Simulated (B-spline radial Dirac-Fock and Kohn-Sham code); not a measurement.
**Magnetic form factor of the 4d shell of Pu⁵¹⁺**

System: Pu⁵¹⁺ in the configuration [Kr] 4d7.

Level of theory: Dirac-Fock densities; a B-spline atomic structure program. ⟨j_K⟩ is the integral of the 4d radial density with the spherical Bessel function j_K(4πsr), s = sin θ/λ.

```
s (Å⁻¹)    ⟨j0⟩    ⟨j2⟩    ⟨j4⟩
      0  1.0000  0.0000  0.0000
   0.05  0.9981  0.0008  0.0000
   0.07  0.9962  0.0015  0.0000
   0.08  0.9950  0.0020  0.0000
    0.1  0.9922  0.0031  0.0000
   0.13  0.9869  0.0052  0.0000
   0.16  0.9802  0.0079  0.0000
    0.2  0.9693  0.0122  0.0001
   0.25  0.9524  0.0189  0.0001
   0.32  0.9230  0.0303  0.0003
   0.39  0.8876  0.0440  0.0007
   0.49  0.8277  0.0665  0.0018
   0.62  0.7370  0.0993  0.0043
   0.77  0.6212  0.1383  0.0093
   0.96  0.4698  0.1834  0.0198
    1.2  0.2935  0.2229  0.0395
    1.5  0.1257  0.2351  0.0706
```

Radial moments of the shell: ⟨r²⟩ = 0.1056, ⟨r⁴⟩ = 0.01630, ⟨r⁶⟩ = 0.003300 in powers of bohr.

Values without a named source are computed, but for edge energies of neutral atoms, which are taken from tables.
